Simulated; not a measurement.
Task: Excited configurations of Es XLIII: one electron is placed in a higher orbital outside [Kr] 4d10 4f10. The ground configuration is [Kr] 4d10 4f11. All-electron calculation, scalar-relativistic Kohn-Sham, LDA (Slater exchange, Perdew-Wang correlation), spin-polarised, spherical densities, finite nucleus; open shells are filled with parallel spins first (spin-orbit coupling, left out, can overturn this in heavy ions); Fermi nuclear charge, rms radius 5.85 fm (estimated from 0.836 A^(1/3) + 0.57 fm). Program: a radial shooting solver on a logarithmic mesh with Libxc functionals. Excitation = E - E(ground); binding = E(ion) - E, where the ion is the core of charge +43; n* = 43/sqrt(2 binding) in atomic units. These energies are relativistic, and a one-electron ion of charge +43 with no core already has n* below n in this formula (scalar-relativistic equation, point nucleus: 5s 4.957, 5f 4.993, 6p 5.973, 6d 5.986, 7p 6.972, 7d 6.986). The quantum defect is therefore taken as that value minus n*, so that it holds no relativistic shift of the bare ion.

| outer orbital | excitation (eV) | binding (eV) | n* | quantum defect | eigenvalue (eV) | <r> (bohr) |
|---|---|---|---|---|---|---|
| 5s | 300.92 | 1754.7 | 3.786 | 1.171 | -1734.6 | 0.5097 |
| 6p | 1060.3 | 995.34 | 5.027 | 0.946 | -985.26 | 0.8684 |
| 6d | 1153.4 | 902.19 | 5.281 | 0.706 | -892.49 | 0.9141 |
| 7p | 1364.6 | 691.02 | 6.034 | 0.939 | -684.30 | 1.255 |
| 7d | 1419.3 | 636.34 | 6.288 | 0.698 | -629.88 | 1.319 |

Estimate the row for 5f.

Result: excitation (eV) 843.26; binding (eV) 1212.4; n* 4.555; quantum defect 0.438; eigenvalue (eV) -1194.9; <r> (bohr) 0.5876. The Delta-SCF ionisation energy is 2055.6 eV (NIST Atomic Spectra Database: 1950 eV, theoretical). Self-interaction in the functional shifts the binding energies and quantum defects, so they are the method's values and not measured ones. Open shells are spherical and high-spin; term and fine-structure splittings are not resolved. Spin-orbit splitting is averaged out at the scalar-relativistic level.

Run times: 8 timed runs behind this needed 0.21 to 0.22 s of wall time each (median 0.21 s), on one thread (processor not recorded).
